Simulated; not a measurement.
The numbers below are computed, except where a source is named.
Problem. The mean radii <r> (bohr) of the occupied orbitals of an atom or ion are listed with their occupations. Code: a radial shooting solver on a logarithmic mesh with Libxc functionals. Model: Dirac Kohn-Sham, PBE, spin-unpolarised, spherical densities, finite nucleus; Fermi nuclear charge, rms radius of each element as measured or else 0.836 A^(1/3) + 0.57 fm.

orbital      occ.      <r>
1s1/2           2  0.01162
2s1/2           2  0.04784
2p1/2           2  0.03804
2p3/2           4  0.04974
3s1/2           2   0.1253
3p1/2           2   0.1169
3p3/2           4   0.1377
3d3/2           4   0.1180
3d5/2           6   0.1240
4s1/2           2   0.2700
4p1/2           2   0.2665
4p3/2           4   0.3060
4d3/2           4   0.2991
4d5/2           6   0.3102
4f5/2           6   0.2920
4f7/2           8   0.2973
5s1/2           2   0.5458
5p1/2           2   0.5604
5p3/2           4   0.6419
5d3/2           4   0.6962
5d5/2           6   0.7231
6s1/2           2    1.168
6p1/2           2    1.274
6p3/2           4    1.496
5f5/2     4.71429   0.9406
5f7/2     6.28571   0.9641
7p1/2    0.666667    3.028
7p3/2     1.33333    3.429

Name the element and its charge. Open shells, if any, are shared by 2j + 1.

Solution. Z = 102, nobelium, charge +3: No3+ in [Rn] 5f11 7p2. The 1s radius gives Z: for a bare nucleus <r> = (2 gamma + 1)/(2Z) with gamma = sqrt(1 - (Z/c)^2), 0.01145 bohr for Z = 102, and screening makes it slightly larger (0.01162 here). The occupations add up to 99, and the charge is Z minus that.

Cost: the run behind this needed 0.13 s (wall time) on one thread (processor not recorded).
